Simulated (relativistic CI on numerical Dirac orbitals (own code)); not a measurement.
**Pu⁷⁵⁺: q coefficients**

Method of calculation: Dirac-Coulomb-Breit CI, KLI orbitals optimised for each configuration, derivatives by finite differences, unscaled Slater integrals, QED left out (own radial code, finite nucleus).

CI space (outside the closed core [Ne]): 3s2.3p6.3d, 3s2.3p5.3d2, 3s2.3p4.3d3, 3s.3p6.3d2, 3p6.3d3, 3s.3p5.3d3, 3s2.3p6.4s, 3s2.3p6.4p. Levels of other configurations are missing.

With x = (α/α₀)² − 1 an excitation energy changes as ω = ω₀ + qx; K = 2q/ω₀ is the relative enhancement. Terms are leading LS components, so labels can repeat.

Lowest level 3s2.3p6.3d 2D_3/2.

| Level | ω₀ (cm⁻¹) | q (cm⁻¹) | K |
| --- | --- | --- | --- |
| 3s2.3p6.3d 2D_5/2 | 1894616 | 1.96e+06 | 2.07 |
| 3s2.3p5.3d2 4D°_3/2 | 2882265 | 271800 | 0.189 |
| 3s2.3p5.3d2 4D°_1/2 | 2930853 | 303300 | 0.207 |
| 3s2.3p5.3d2 4F°_5/2 | 2961207 | 267600 | 0.181 |
| 3s2.3p5.3d2 2G°_7/2 | 2975228 | 246500 | 0.166 |
| 3s2.3p5.3d2 2P°_3/2 | 3253850 | 302600 | 0.186 |
| 3s2.3p5.3d2 4D°_5/2 | 4703600 | 2.217e+06 | 0.943 |
| 3s2.3p5.3d2 4G°_9/2 | 4747709 | 2.189e+06 | 0.922 |
| 3s2.3p5.3d2 4F°_7/2 | 4790621 | 2.209e+06 | 0.922 |
| 3s2.3p5.3d2 4D°_3/2 | 4835384 | 2.229e+06 | 0.922 |
| 3s2.3p5.3d2 4P°_5/2 | 4852923 | 2.216e+06 | 0.913 |
| 3s2.3p5.3d2 2H°_11/2 | 4864585 | 2.173e+06 | 0.893 |
| 3s2.3p5.3d2 2G°_7/2 | 4879008 | 2.201e+06 | 0.902 |
| 3s2.3p5.3d2 2S°_1/2 | 4956916 | 2.229e+06 | 0.899 |
| 3s2.3p5.3d2 2F°_7/2 | 5005164 | 2.215e+06 | 0.885 |
| 3s2.3p5.3d2 4D°_5/2 | 5025823 | 2.226e+06 | 0.886 |
| 3s2.3p5.3d2 2G°_9/2 | 5056355 | 2.203e+06 | 0.871 |
| 3s2.3p5.3d2 4S°_3/2 | 5068162 | 2.243e+06 | 0.885 |
| 3s2.3p5.3d2 2D°_3/2 | 5276739 | 2.26e+06 | 0.857 |
| 3s2.3p5.3d2 2F°_5/2 | 5342844 | 2.226e+06 | 0.833 |
| 3s2.3p5.3d2 2P°_1/2 | 5406347 | 2.226e+06 | 0.823 |
| 3s2.3p4.3d3 4P_3/2 | 5899033 | 572000 | 0.194 |
| 3s2.3p4.3d3 4P_1/2 | 5946609 | 611700 | 0.206 |

At this charge energies of transitions that change n are usually good to better than 1 %, and those within a shell (Δn = 0) to a few per cent.
